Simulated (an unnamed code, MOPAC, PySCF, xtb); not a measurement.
Isomers of CH5InO: 1 is [InH]([CH3])[OH], 2 is C[O][InH2]; one conformer of each (the lowest of an xTB search), B3LYP-D3(BJ)/def2-TZVP minima.
Isomer 1 (charge 0, multiplicity 1):
| atom | x (Å) | y (Å) | z (Å) |
|---|---|---|---|
| C | -1.3976 | -0.1161 | 0.2414 |
| In | 0.5865 | 0.5328 | -0.2840 |
| O | 1.8951 | -0.9535 | 0.0933 |
| H | -1.8220 | 0.5407 | 0.9998 |
| H | -1.3357 | -1.1311 | 0.6285 |
| H | -2.0451 | -0.0970 | -0.6347 |
| H | 1.3107 | 1.9599 | -0.9259 |
| H | 2.8081 | -0.7358 | -0.1184 |
Isomer 2 (charge 0, multiplicity 1):
```xyz
8

C     -1.276    -0.239     0.101
O     -0.022    -0.779    -0.247
In     1.706     0.228    -0.164
H     -1.725    -0.821     0.914
H     -1.226     0.808     0.430
H     -1.957    -0.284    -0.757
H      3.011    -0.754    -0.661
H      1.489     1.842     0.384
```

```tsv
level	electronic energy of isomer 2 less that of isomer 1 (kJ/mol)	cost
PM7	90.9	-
GFN1-xTB	-42.4	-
GFN2-xTB	31.4	-
HF/STO-3G	22.0	-
HF/def2-SVP	53.9	-
HF/def2-TZVPP	71.0	-
HF/def2-QZVPP	71.1	-
SVWN5/def2-TZVPP	78.2	×0.7
PBE/def2-TZVPP	84.0	×1
PBE-D3(BJ)/def2-TZVPP	83.8	×1
BLYP-D3(BJ)/def2-TZVPP	81.2	×1
revPBE/def2-TZVPP	85.1	×1
revPBE-D3(BJ)/def2-TZVPP	84.3	×1
revPBE-D4/def2-TZVPP	80.9	×1
r2SCAN/def2-TZVPP	84.3	×2
r2SCAN-D3(BJ)/def2-TZVPP	84.3	×2
r2SCAN-D4/def2-TZVPP	84.1	×2
B3LYP/3-21G	60.3	-
B3LYP/LANL2DZ	90.1	-
B3LYP/def2-TZVPP	81.3	×1
B3LYP-D3(BJ)/def2-TZVPP	81.5	×1
PBE0-D3(BJ)/def2-TZVPP	84.4	×1
PBE0-D4/def2-TZVPP	84.0	×1
BHLYP-D3(BJ)/def2-TZVPP	80.0	×1
BHLYP-D4/def2-TZVPP	79.1	×1
M06-2X/def2-TZVPP	85.3	-
CAM-B3LYP/def2-TZVPP	78.9	×1
CAM-B3LYP-D3(BJ)/def2-TZVPP	78.9	×1
wB97X-V/def2-TZVPP	79.9	×3
wB97M-V/def2-TZVPP	84.8	×4
B2PLYP/def2-TZVPP	85.5	×2
B2PLYP-D3(BJ)/def2-TZVPP	85.8	×2
MP2/def2-SVP	72.7	-
MP2/def2-TZVPP	95.2	-
SCS-MP2/def2-SVP	65.2	-
SCS-MP2/def2-TZVPP	88.3	-
SCS-MP2/def2-QZVPP	91.1	-
CCSD/def2-SVP	64.1	-
CCSD(T)/def2-SVP	63.9	×2
MP2/CBS(def2-TZVPP, def2-QZVPP) + ΔCCSD(T)/def2-TZVPP	92.0	×20
```

The rows run from -42.4 (GFN1-xTB) to 95.2 kJ/mol (MP2/def2-TZVPP). From def2-SVP to def2-TZVPP MP2 changes by 22.5. The dispersion term adds -0.1 in PBE-D3(BJ), -0.8 in revPBE-D3(BJ), -4.2 in revPBE-D4. The 10 functionals in def2-TZVPP without D3 or D4 span 7.3, from SVWN5 to B2PLYP.

No zero-point or thermal terms.

Frozen-core correlation. Filled d and f shells under p-block atoms count as core. CBS: X⁻³ extrapolation of the correlation energy, Hartree–Fock from the larger set. Rows in 3-21G, LANL2DZ, STO-3G carry no dispersion term and start afresh at each structure; the Pople sets are all-electron and without relativity. LANL2DZ brings its own core potentials from Na on. The state reached by PM7 isn't checked; PM7 holds dispersion and hydrogen-bond terms.

Run with the unnamed code with Gaussian orbitals; MOPAC for PM7 (differences of heats of formation); PySCF for 3-21G rows, LANL2DZ rows, M06-2X, STO-3G rows, the dispersion terms; xtb for the GFN methods.  In def2 rows elements past Kr take small-core potentials, without spin–orbit coupling.

Costs are rough ratios of core time to PBE/def2-TZVPP (about 4 s over the structures, on one shared machine); a dash marks a level with no comparable run of its own.
